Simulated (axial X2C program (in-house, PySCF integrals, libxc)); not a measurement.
Spin–orbit effects down a group: molecules with Na (ions), PBE0

Calculated with an axial X2C code built on PySCF integrals, spin-free (one-electron X2C) or two-component (2c: spin–orbit coupling with atomic mean-field Coulomb and Gaunt terms, which also bring small scalar terms), in Dyall basis sets with cores contracted in-house; open shells are unrestricted.

Basis sets: Cr dyall-cv3z, Mo dyall-cv3z, Na dyall-cv3z, Sg dyall-cv3z.

```tsv
molecule	spin-free state	Re (Å)	ωe (cm⁻¹)	De (eV)	2c state	Re 2c (Å)	ωe 2c (cm⁻¹)	De 2c (eV)
NaCr⁺	M_S = 3, Λ = 0	3.226	116.2	0.61	Ω = 3	3.227	116.1	0.61
NaMo⁺	M_S = 3, Λ = 0	3.286	112.9	0.60	Ω = 3	3.287	112.8	0.60
NaSg⁺	M_S = 2, Λ = 2	3.180	133.8	0.54	Ω = 0	3.222	128.2	0.59
```

Fragments in 2c: Cr + Na+, Mo + Na+, Sg + Na+. Each entry is the lowest single determinant of a limited PBE0 search at one distance. De goes to single-determinant-based atoms at the same level (for ions the charge split of lowest energy) and is withheld (n/a) where an atom does not fit its ground term or J level. Main or longest-lived isotopes. One determinant is a doubtful description, or other states lie close, for NaCr⁺, NaMo⁺, NaSg⁺; these need not be ground states, and all values refer to the states named. Some open-shell Ω = 0 determinants are out of reach, so the Ω given for NaCr⁺, NaMo⁺ need not be the lowest component. With several unpaired electrons the Ω given is that of one determinant, not necessarily of the lowest component. The functionals have no current term, which raises determinants with orbital currents. Where the atoms have a lower orbital projection than the molecule, De at mean-field level may be about a tenth of an eV too small. The lowest determinant changes configuration between the Hamiltonians for NaSg⁺, so two states are compared there.

Time and hardware: 6 timed runs behind this (inputs of 2 atoms) needed 3.4 to 6.6 s of wall time each (median 5.4 s), on one thread of Arm Neoverse V1 (where recorded). Some hosts were shared with other jobs, which can slow a run.
